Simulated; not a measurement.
Exchange energies: the exact (Fock) value of the Kohn-Sham orbitals and density-functional approximations, as 100 (|E| - |E exact|)/|E exact|, negative where the magnitude is too small. Species: Ne3+ [He] 2s2 2p3; Ta45+ [Ar] 3d10; Ra+ [Rn] 7s1. Method: non-relativistic Kohn-Sham, exchange-only PBE, spin-polarised, spherical densities, point nucleus; computed with a radial shooting solver on a logarithmic mesh with Libxc functionals. Every spin shell is full or empty, so the densities are truly spherical. Functionals are evaluated on that one density, not self-consistently.

functional           Ne3+     Ta45+       Ra+
exact (hartree)  -10.4744  -216.780  -401.166
LDA                -10.15     -5.41     -3.69
B88                 -0.20     -0.23     +0.02
PBEsol              -4.38     -2.62     -1.77
revPBE              -0.11     -0.51     -0.30
OPTX                -0.08     +1.11     +1.95
WC                  -2.33     -1.22     -0.64
AM05                -8.39     -4.90     -3.51
SOGGA               -4.47     -2.65     -1.78
EV93                +2.48     -0.30     -0.58
TPSS                +0.24     -0.55     -0.49
revTPSS             -0.23     -1.16     -0.94
Tao-Mo              +0.08     -1.07     -0.87
TASK                -2.59     -1.90     -1.79
MVS                 -0.33     -0.09     +0.03

Time and hardware: 3 timed runs behind this took 0.14 to 0.45 s of wall time each, on one thread (processor not recorded).
